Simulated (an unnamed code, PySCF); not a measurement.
Process, species as SMILES: CSB(C)C [dimethyl(methylsulfanyl)borane] -> [CH2]B(C)SC + H atom (the C-H bond at the site shown breaks; other sites are not compared here)
Each molecule is optimised on its own at B3LYP-D3(BJ)/def2-TZVP (unnamed code), one conformer each, not searched for the lowest. Frequencies are from the unnamed code or PySCF.

Quantity: bond dissociation energy (0 K, with B3LYP-D3(BJ) harmonic zero-point energies), in eV. Cores are frozen in the correlated levels unless marked. Open shells are spin-unrestricted. No spin-orbit coupling. No relativistic terms. CBS(X,Y): correlation extrapolated as X^-3; Hartree-Fock from the larger set.

| level | program | bond dissociation energy (eV) |
|---|---|---|
| SVWN5/def2-TZVPD | unnamed code | ? |
| PBE/def2-TZVPD | unnamed code | 3.89 |
| revPBE-D3(BJ)/def2-TZVPD | unnamed code + dftd3 | ? |
| B3LYP-D4/def2-TZVPD | unnamed code + dftd4 | ? |
| PBE0/def2-SVP | unnamed code | 3.94 |
| PBE0-D3(BJ)/def2-TZVPD | unnamed code + dftd3 | 3.94 |
| PBE0-D4/def2-TZVPD | unnamed code + dftd4 | 3.94 |
| r2SCANh-D4/def2-TZVPD | unnamed code + dftd4 | ? |
| LC-wPBE-D3(BJ)/def2-TZVPD | unnamed code + dftd3 | 3.98 |
| LC-wPBE-D4/def2-TZVPD | unnamed code + dftd4 | 3.98 |
| LC-wPBE/def2-TZVPD | unnamed code | 3.96 |
| wB97X-V/def2-TZVPD | unnamed code | 4.08 |
| SCS-MP2/6-31G* | unnamed code | 3.80 |
| SCS-MP2/cc-pV(T+d)Z | unnamed code | 4.12 |
| SCS-MP2/cc-pV(Q+d)Z | unnamed code | 4.17 |
| CCSD/6-31G | unnamed code | 3.61 |
| CCSD/6-31G* | unnamed code | 3.75 |
| CCSD(T)/CBS(cc-pV(T+d)Z,cc-pV(Q+d)Z) | unnamed code | 4.12 |

Question: Fill in the missing entries.

Answer: 
- SVWN5/def2-TZVPD, bond dissociation energy (eV): 4.40
- revPBE-D3(BJ)/def2-TZVPD, bond dissociation energy (eV): 3.84
- B3LYP-D4/def2-TZVPD, bond dissociation energy (eV): 3.97
- r2SCANh-D4/def2-TZVPD, bond dissociation energy (eV): 3.88
